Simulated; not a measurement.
Reactions of `NB1N=C1O`.

Program: an electronic-structure code. Geometries: PBE0-D4/def2-TZVP. ΔE: electronic, gas phase. CCSD(T)/CBS is the MP2 limit (def2-TZVPP, def2-QZVPP) plus CCSD(T) − MP2 in def2-TZVPP, frozen cores. This one scheme is used for every species, atoms too. DFT in def2-TZVPP. Open shells (•) are unrestricted, without spin–orbit coupling. Spin–orbit coupling would lower the free atoms: a little for B, C, O. One conformer a species, not always the lowest.

| reaction | PBE0-D4 (kJ/mol) | HF/CBS(def2) (kJ/mol) | B2PLYP (kJ/mol) | CCSD(T)/CBS(def2) (kJ/mol) |
| --- | --- | --- | --- | --- |
| `NB1N=C1O` + H₂ → `OC1=NB1` + NH₃ | 74 | 54 | 71 | 69 |
| `NB1N=C1O` → B• + C• + 3 H• + 2 N• + O• | 3403 | 2210 | 3341 | 3339 |
| `NB1N=C1O` + H₂ → `NB1C=N1` + H₂O | -21 | -44 | -28 | -37 |
| `NB1N=C1O` → `N#CB(N)O` | -205 | -254 | -243 | -244 |

Largest T1 diagnostic: 0.014, for B•.

Wall times of runs on species here: PBE0-D4/def2-TZVP vibrational analysis (7 runs), 0.15 s to 1.9 min each. They ran on 2 threads of various AMD EPYC and Arm Neoverse processors (where recorded). Some shared hosts; development build.
